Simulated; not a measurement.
One change: `[CH3][In]([SH])[SH]` becomes `CB(S)S`.

PBE0-D4/def2-TZVP geometries, multiplicity 1. Each molecule was computed in one conformer, which needn't be the lowest.

Elements past krypton have def2 core potentials.

| property | `[CH3][In]([SH])[SH]` |
| --- | --- |
| HOMO energy (PBE0/def2-TZVPP) / eV | -7.23 |
| HOMO energy (ωB97M-V/def2-TZVPP) / eV | -9.40 |
| HOMO–LUMO gap (ωB97M-V/def2-TZVPP) / eV | 9.87 |
| LUMO energy (ωB97M-V/def2-TZVPP) / eV | 0.47 |
| HOMO–LUMO gap (PBE/def2-TZVPP) / eV | 4.24 |
| HOMO–LUMO gap (PBE0/def2-TZVPP) / eV | 6.20 |

Question: Give the same properties after the change, and the shifts. (An estimate is asked.)

Answer: Computed: 
```tsv
property	`CB(S)S`	shift
HOMO energy (PBE0/def2-TZVPP) / eV	-7.40	-0.17
HOMO energy (ωB97M-V/def2-TZVPP) / eV	-9.52	-0.12
HOMO–LUMO gap (ωB97M-V/def2-TZVPP) / eV	11.00	1.13
LUMO energy (ωB97M-V/def2-TZVPP) / eV	1.49	1.02
HOMO–LUMO gap (PBE/def2-TZVPP) / eV	4.77	0.53
HOMO–LUMO gap (PBE0/def2-TZVPP) / eV	6.85	0.65
```

With PBE0 the HOMO falls by 0.17 eV and the LUMO rises by 0.48 eV, so the gap widens by about 0.65 eV. PBE moves the HOMO by -0.19 eV and ωB97M-V by -0.12 eV.

Positive LUMOs are unbound, so they and the gaps depend on the basis.

Wall times of runs on species here (9 atoms): PBE0-D4/def2-TZVPP single point (2 runs), 3.8 to 4.1 s each on 2 to 4 threads; PBE0-D4/def2-TZVP vibrational analysis, 2.8 min on 4 threads. They ran on AMD EPYC 7R13 or Intel Xeon Platinum 8375C. The hosts were shared, so the times are rough. The program was a development build.
